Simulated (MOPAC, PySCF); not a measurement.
[Hf(OH)(OCH3)3], neutral singlet in the gas phase. 

Cartesian coordinates (Å):
```xyz
18

Hf     0.3855     0.2146     0.5644
O      1.9100     0.8075    -0.4904
H      2.6668     1.1166    -1.0017
O     -0.5408    -1.2211    -0.3661
C     -1.1704    -2.2615    -1.0450
H     -0.8739    -2.2827    -2.1201
H     -2.2802    -2.1593    -1.0038
H     -0.9077    -3.2516    -0.6036
O     -0.8485     1.6938     0.8373
C     -1.7282     2.7594     1.0108
H     -1.5570     3.2713     1.9869
H     -2.7894     2.4167     0.9923
H     -1.6063     3.5214     0.2054
O      0.9882    -0.4361     2.2963
C      1.4144    -0.9131     3.5333
H      0.9951    -0.3049     4.3690
H      2.5261    -0.8817     3.6189
H      1.0940    -1.9695     3.6933
```
Charge 0, multiplicity 1.

All levels are single points at this geometry (BP86-D3(BJ)/def2-SVP); Pople sets use spherical d functions. Orbital energies aren't observables, and empty levels follow the basis.

```
level                                     HOMO (eV)  LUMO (eV)  gap (eV)  dipole (D)  vertical IE, Delta-SCF (eV)
----------------------------------------  ---------  ---------  --------  ----------  ---------------------------
B3LYP-D3(BJ)/def2-TZVP in PySCF               -7.27      -0.12      7.15        0.26                            –
PBE-D3(BJ)/def2-TZVP in PySCF                 -5.99      -0.56      5.43        0.27                            –
TPSSh-D3(BJ)/def2-TZVP in PySCF               -6.69      -0.06      6.63        0.26                            –
B3LYP/6-311+G** (LANL2DZ on Hf) in PySCF      -7.33      -0.29      7.04        0.09                            –
B3LYP/6-31G* (LANL2DZ on Hf) in PySCF         -7.00       0.46      7.46        0.23                         8.99
B3LYP/LANL2DZ in PySCF                        -6.96       0.49      7.44        0.05                            –
BP86/6-31G* (LANL2DZ on Hf) in PySCF          -5.83       0.05      5.88        0.23                            –
M06-2X/6-31G* (LANL2DZ on Hf) in PySCF        -8.82       0.84      9.66        0.24                            –
PBE/6-31G* (LANL2DZ on Hf) in PySCF           -5.72      -0.02      5.70        0.23                            –
SVWN5/6-31G* (LANL2DZ on Hf) in PySCF         -5.82      -0.20      5.62        0.21                            –
HF/6-31G* (LANL2DZ on Hf) in PySCF           -11.22       2.37     13.59        0.26                            –
PM6 in MOPAC                                  -9.49      -2.24      7.25        0.67                            –
PM7 in MOPAC                                 -10.33       0.67     11.00        0.52                            –
```
